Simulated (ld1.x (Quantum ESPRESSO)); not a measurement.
Pseudopotential generation for technetium: PAW, PBEsol, fully relativistic.

Input for ld1.x (Quantum ESPRESSO) 7.5:

```
&input
   title='Tc', zed=43., rel=2, dft='PBESOL', iswitch=3,
   config='[Kr] 4d5 5s2 5p0', rel_dist='average',
   nld=5, rlderiv=2.25, eminld=-7.0, emaxld=5.0, deld=0.02
 /
 &inputp
   pseudotype=3, lpaw=.true., tm=.true., lloc=-2, rcloc=1.25,
   nlcc=.true., new_core_ps=.true.,
   which_augfun='BG', rmatch_augfun=0.95,
   file_pseudopw='Tc.UPF', file_wfcaegen='ae.wfc', file_wfcncgen='nc.wfc', file_beta='beta', file_chi='chi', file_wfcusgen='us.wfc'
 /
6
4S  1  0   2.00   0.00  1.45  1.65  0.0
5S  2  0   2.00   0.00  1.45  1.65  0.0
4P  2  1   6.00   0.00  1.65  2.05  0.0
5P  3  1   0.00   0.00  1.65  2.05  0.0
4D  3  2   5.00   0.00  1.15  1.55  0.0
4D  3  2   0.00   1.95  1.15  1.55  0.0
 &test
   configts(1)='4s2 4p6 4d5 5s2 5p0'
 /
```

Command:

```bash
ld1.x < Tc.in > Tc.out
```

The program printed (shortened: banner, matrices, multipoles, cross overlaps and the repeated all-electron block are left out):

```
[... start of the log left out ...]
     Speed at rcutus      0.492 a.u.,  v/c =  0.003594,  (v/c)^2 =  0.00001292

     Wfc 4P LC norm =  0.99972822 SC norm =  0.00027163 missing  0.00000015
     Speed at rcutus      0.431 a.u.,  v/c =  0.003144,  (v/c)^2 = -0.00000988

     Wfc 4P LC norm =  0.99974002 SC norm =  0.00025941 missing  0.00000058
     Speed at rcutus      0.431 a.u.,  v/c =  0.003142,  (v/c)^2 = -0.00000987

     Wfc 5P LC norm =  0.99998231 SC norm =  0.00001670 missing  0.00000099
     Speed at rcutus      0.364 a.u.,  v/c =  0.002653,  (v/c)^2 =  0.00000704

     Wfc 5P LC norm =  0.99998356 SC norm =  0.00001298 missing  0.00000346
     Speed at rcutus      0.329 a.u.,  v/c =  0.002398,  (v/c)^2 =  0.00000575

     Wfc 4D LC norm =  0.99986359 SC norm =  0.00013638 missing  0.00000003
     Speed at rcutus      1.360 a.u.,  v/c =  0.009924,  (v/c)^2 =  0.00009849

     Wfc 4D LC norm =  0.99986659 SC norm =  0.00012837 missing  0.00000504
     Speed at rcutus      1.362 a.u.,  v/c =  0.009938,  (v/c)^2 =  0.00009876
      Wfc-us  4S rcutus= 1.630  Estimated cut-off energy=    20.43 Ry
      Wfc-us  5S rcutus= 1.630  Estimated cut-off energy=    40.76 Ry
      Wfc-us  4P rcutus= 2.042  Estimated cut-off energy=    20.85 Ry
      Wfc-us  4P rcutus= 2.042  Estimated cut-off energy=    20.74 Ry
      Wfc-us  5P rcutus= 2.042  Estimated cut-off energy=    39.10 Ry
      Wfc-us  5P rcutus= 2.042  Estimated cut-off energy=    38.83 Ry
      Wfc-us  4D rcutus= 1.551  Estimated cut-off energy=    47.10 Ry
      Wfc-us  4D rcutus= 1.551  Estimated cut-off energy=    47.05 Ry
      Wfc-us  4D rcutus= 1.551  Estimated cut-off energy=    57.64 Ry
           2        1232        1231   100.86670415077373

 %%%%%%%%%%%%%%%%%%%%%%%%%%%%%%%%%%%%%%%%%%%%%%%%%%%%%%%%%%%%%%%%%%%%%%%%%%%%%%
     Error in routine compute_chi (1):
     n is too large
 %%%%%%%%%%%%%%%%%%%%%%%%%%%%%%%%%%%%%%%%%%%%%%%%%%%%%%%%%%%%%%%%%%%%%%%%%%%%%%

     stopping ...
```

The run stopped because near the origin the numerical χ = (ε − T − V_loc)φ did not join its small-r series within 0.05 bohr.

The run took about 0.16 s on one core of a shared server CPU.
